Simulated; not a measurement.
Results of a calculation; reference values are marked as such.
Ionisation ladder of dysprosium, from Dy to Dy21+. Each ion is in the ground configuration listed by NIST, and IE = E(next ion) - E(this ion). Code: a radial shooting solver on a logarithmic mesh with Libxc functionals. Model: Dirac Kohn-Sham, BLYP, spin-unpolarised, spherical densities, finite nucleus; open shells fill j = l - 1/2 first; Fermi nuclear charge, rms radius 5.2218 fm.

Dy: configuration [Xe] 4f10 6s2; IE, Delta-SCF (eV) 6.192; -e(HOMO) (eV) 2.386; HOMO 4f7/2; <r> HOMO (bohr) 0.898; IE, NIST (eV) 5.939; kind exp.; error (eV) +0.253
Dy+: configuration [Xe] 4f10 6s1; IE, Delta-SCF (eV) 11.798; -e(HOMO) (eV) 8.858; HOMO 4f7/2; <r> HOMO (bohr) 0.889; IE, NIST (eV) 11.65; kind semi-emp.; error (eV) +0.151
Dy2+: configuration [Xe] 4f10; IE, Delta-SCF (eV) 24.908; -e(HOMO) (eV) 16.435; HOMO 4f7/2; <r> HOMO (bohr) 0.880; IE, NIST (eV) 22.89; kind semi-emp.; error (eV) +2.018
Dy3+: configuration [Xe] 4f9; IE, Delta-SCF (eV) 43.815; -e(HOMO) (eV) 33.906; HOMO 4f7/2; <r> HOMO (bohr) 0.814; IE, NIST (eV) 41.2; kind semi-emp.; error (eV) +2.585
Dy4+: configuration [Xe] 4f8; IE, Delta-SCF (eV) 74.795; -e(HOMO) (eV) 54.133; HOMO 4f7/2; <r> HOMO (bohr) 0.768
Dy5+: configuration [Kr] 4d10 4f8 5s2 5p5; IE, Delta-SCF (eV) 89.915; -e(HOMO) (eV) 70.686; HOMO 4f7/2; <r> HOMO (bohr) 0.756; IE, NIST (eV) 93; kind theory; error (eV) -3.085
Dy6+: configuration [Kr] 4d10 4f8 5s2 5p4; IE, Delta-SCF (eV) 115.03; -e(HOMO) (eV) 87.980; HOMO 4f7/2; <r> HOMO (bohr) 0.746; IE, NIST (eV) 110; kind theory; error (eV) +5.0
Dy7+: configuration [Kr] 4d10 4f9 5s2 5p2; IE, Delta-SCF (eV) 112.12; -e(HOMO) (eV) 99.963; HOMO 4f7/2; <r> HOMO (bohr) 0.758; IE, NIST (eV) 127; kind theory; error (eV) -14.9
Dy8+: configuration [Kr] 4d10 4f8 5s2 5p2; IE, Delta-SCF (eV) 145.45; -e(HOMO) (eV) 124.60; HOMO 4f7/2; <r> HOMO (bohr) 0.726; IE, NIST (eV) 152; kind theory; error (eV) -6.5
Dy9+: configuration [Kr] 4d10 4f8 5s2 5p1; IE, Delta-SCF (eV) 163.07; -e(HOMO) (eV) 144.43; HOMO 4f7/2; <r> HOMO (bohr) 0.716; IE, NIST (eV) 170; kind theory; error (eV) -6.9
Dy10+: configuration [Kr] 4d10 4f8 5s2; IE, Delta-SCF (eV) 178.85; -e(HOMO) (eV) 164.87; HOMO 4f7/2; <r> HOMO (bohr) 0.706; IE, NIST (eV) 192; kind theory; error (eV) -13.1
Dy11+: configuration [Kr] 4d10 4f7 5s2; IE, Delta-SCF (eV) 207.91; -e(HOMO) (eV) 193.11; HOMO 4f7/2; <r> HOMO (bohr) 0.682; IE, NIST (eV) 224; kind theory; error (eV) -16.1
Dy12+: configuration [Kr] 4d10 4f6 5s2; IE, Delta-SCF (eV) 251.50; -e(HOMO) (eV) 224.21; HOMO 4f5/2; <r> HOMO (bohr) 0.655; IE, NIST (eV) 259; kind theory; error (eV) -7.5
Dy13+: configuration [Kr] 4d10 4f6 5s1; IE, Delta-SCF (eV) 260.41; -e(HOMO) (eV) 247.69; HOMO 4f5/2; <r> HOMO (bohr) 0.648; IE, NIST (eV) 279; kind theory; error (eV) -18.6
Dy14+: configuration [Kr] 4d10 4f4 5s2; IE, Delta-SCF (eV) 299.53; -e(HOMO) (eV) 288.66; HOMO 4f5/2; <r> HOMO (bohr) 0.618; IE, NIST (eV) 300; kind theory; error (eV) -0.5
Dy15+: configuration [Kr] 4d10 4f5; IE, Delta-SCF (eV) 321.76; -e(HOMO) (eV) 304.68; HOMO 4f5/2; <r> HOMO (bohr) 0.623; IE, NIST (eV) 332; kind theory; error (eV) -10.2
Dy16+: configuration [Kr] 4d10 4f4; IE, Delta-SCF (eV) 356.83; -e(HOMO) (eV) 339.07; HOMO 4f5/2; <r> HOMO (bohr) 0.606; IE, NIST (eV) 366; kind theory; error (eV) -9.2
Dy17+: configuration [Kr] 4d10 4f3; IE, Delta-SCF (eV) 393.21; -e(HOMO) (eV) 374.81; HOMO 4f5/2; <r> HOMO (bohr) 0.592; IE, NIST (eV) 399; kind theory; error (eV) -5.8
Dy18+: configuration [Kr] 4d10 4f2; IE, Delta-SCF (eV) 430.88; -e(HOMO) (eV) 411.84; HOMO 4f5/2; <r> HOMO (bohr) 0.578; IE, NIST (eV) 431; kind theory; error (eV) -0.1
Dy19+: configuration [Kr] 4d10 4f1; IE, Delta-SCF (eV) 469.78; -e(HOMO) (eV) 450.12; HOMO 4f5/2; <r> HOMO (bohr) 0.565; IE, NIST (eV) 465; kind theory; error (eV) +4.9
Dy20+: configuration [Kr] 4d10; IE, Delta-SCF (eV) 664.14; -e(HOMO) (eV) 644.19; HOMO 4d5/2; <r> HOMO (bohr) 0.553; IE, NIST (eV) 664; kind theory; error (eV) +0.1
Dy21+: configuration [Kr] 4d9; IE, Delta-SCF (eV) 704.47; -e(HOMO) (eV) 684.20; HOMO 4d5/2; <r> HOMO (bohr) 0.547; IE, NIST (eV) 702; kind theory; error (eV) +2.5

Reference values: NIST Atomic Spectra Database (exp. = measured, semi-emp. = semi-empirical, theory = theoretical value adopted there). Errors are taken from the NIST values before rounding. The ionisation energy per charge of the ion left behind rises most, in proportion, at Dy2+ ([Xe] 4f10), from 5.899 to 8.303 eV. Against the entries that are not theoretical the mean signed error is +5.2 % and the largest +8.8 %. Spin polarisation and multiplet splitting are left out, so open shells lie too high by an amount that depends on their filling. Where the value falls from one ion to the next, the NIST configurations are not the lowest of this model.

Beside tabulated values, note that spin-unpolarised runs miss the spin-polarisation part of the exchange energy of open shells. No tabulated value is given for the 4+ ions of Nd, Pm and Eu to Yb, where it belongs to another shell than the one emptied here.

Timing: 23 timed runs behind this needed 0.08 to 0.15 s of wall time each (median 0.12 s), on one thread (processor not recorded).
